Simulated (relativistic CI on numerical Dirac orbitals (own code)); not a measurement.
Rg40+: q coefficients and field-shift factors

These numbers are calculated, not measured: Dirac-Coulomb-Breit CI, KLI orbitals optimised for each configuration, derivatives by finite differences, unscaled Slater integrals, QED left out (own radial code, finite nucleus).

Configuration list (outside the closed core [Kr] 4d10 4f14): 5s2.5p6.5d3, 5s2.5p6.5d2.5f, 5s2.5p5.5d4, 5s2.5p6.5d.5f2, 5s2.5p6.5d2.6s, 5s.5p6.5d4, 5s2.5p6.5d.5f.6s, 5s2.5p6.5d2.6p. Levels of other configurations are missing.

With x = (α/α₀)² − 1 an excitation energy changes as ω = ω₀ + qx; K = 2q/ω₀ is the relative enhancement. Terms are leading LS components, so labels can repeat. The field-shift factor is F = δν/δ⟨r²⟩ for the transition from the lowest level.

Lowest level 5s2.5p6.5d3 2D_3/2.

```
              Level  ω₀ (cm⁻¹)  q (cm⁻¹)      K  F (GHz/fm²)
 5s2.5p6.5d3 4F_5/2     284474    314400   2.21          110
 5s2.5p6.5d3 4P_3/2     298309    312700    2.1          110
 5s2.5p6.5d3 4P_1/2     313219    313400      2          111
 5s2.5p6.5d3 2G_7/2     315202    315700      2          112
 5s2.5p6.5d3 2H_9/2     315728    312700   1.98          114
 5s2.5p6.5d3 2D_5/2     377517    319800   1.69          115
 5s2.5p6.5d3 4F_7/2     592796    627400   2.12          223
 5s2.5p6.5d3 4F_9/2     608793    629200   2.07          226
 5s2.5p6.5d3 4P_3/2     616275    628900   2.04          221
 5s2.5p6.5d3 2P_1/2     624690    628600   2.01          227
 5s2.5p6.5d3 4P_5/2     626383    626800      2          217
5s2.5p6.5d3 2H_11/2     636312    627800   1.97          230
 5s2.5p6.5d3 2F_5/2     654325    632100   1.93          222
 5s2.5p6.5d3 2F_7/2     655359    627400   1.91          225
 5s2.5p6.5d3 2D_3/2     706601    630900   1.79          232
 5s2.5p6.5d3 2G_9/2     915713    943900   2.06          337
 5s2.5p6.5d3 2P_3/2     947208    942800   1.99          338
 5s2.5p6.5d3 2D_5/2     973645    940800   1.93          341
5s2.5p5.5d4 4P°_3/2    1319431     99730  0.151          245
5s2.5p5.5d4 4D°_5/2    1579199    413600  0.524          355
5s2.5p5.5d4 4P°_1/2    1604982    414000  0.516          348
5s2.5p5.5d4 4D°_7/2    1609086    414200  0.515          358
5s2.5p5.5d4 2D°_3/2    1609945    409900  0.509          355
```

At this charge energies of transitions that change n are usually good to better than 1 %, and those within a shell (Δn = 0) to a few per cent. Terms inside the open d or f shell come out 10 to 20 % too wide with unscaled integrals.
